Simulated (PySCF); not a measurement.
Spinor energies of Ra⁷⁹⁺ (radium, charge +79)

Start: [He] 2s2 2p5; 2p1/2 filled at m_j = +1/2; 2p3/2 filled at m_j = -3/2, -1/2, +1/2, +3/2. Calculated with PySCF 2.14 in an uncontracted even-tempered set (16 s from 73 bohr⁻², ratio 2.4; 13 p from 94 bohr⁻², ratio 2.4; 5 d from 320 bohr⁻², ratio 2.6; 4 f from 480 bohr⁻², ratio 2.6): generalised Hartree-Fock with the X2C-1e Hamiltonian and a Gaussian nucleus; one run each with spin-orbit coupling (SO) screened by Boettger's factors, then bare. This is a chosen level, not necessarily the ground level.

| spinor shell | electrons | ε, screened SO (eV) | ε, bare SO (eV) | weight of nominal j (bare SO) | rms radius, bare SO (bohr) |
| --- | --- | --- | --- | --- | --- |
| 1s1/2 | 2 | -113042.3 | -113042.2 | 1.000 | 0.0163 |
| 2s1/2 | 2 | -27150.1 | -27150.2 | 1.000 | 0.0647 |
| 2p1/2 | 1 | -26613.3 | -26685.1 | 1.000 | 0.0540 |
| 2p3/2 | 4 | -23372.7 | -23354.9 | 1.000 | 0.0627 |

```
   quantity   screened SO       bare SO
E (hartree)  -15412.68023  -15412.66529
        M_J           1/2           1/2
       ⟨J²⟩         0.750         0.750
       ⟨L²⟩         2.039         2.041
       ⟨S²⟩         0.789         0.791
```

Each row is a mean over spinors that exchange with the open shell spreads, by up to 25.875 eV (2p3/2).

Breit and QED terms are absent; they matter most for the inner s and p1/2 levels.

Densities and radii are taken from the X2C orbitals without a picture-change correction, which distorts them close to the nucleus.
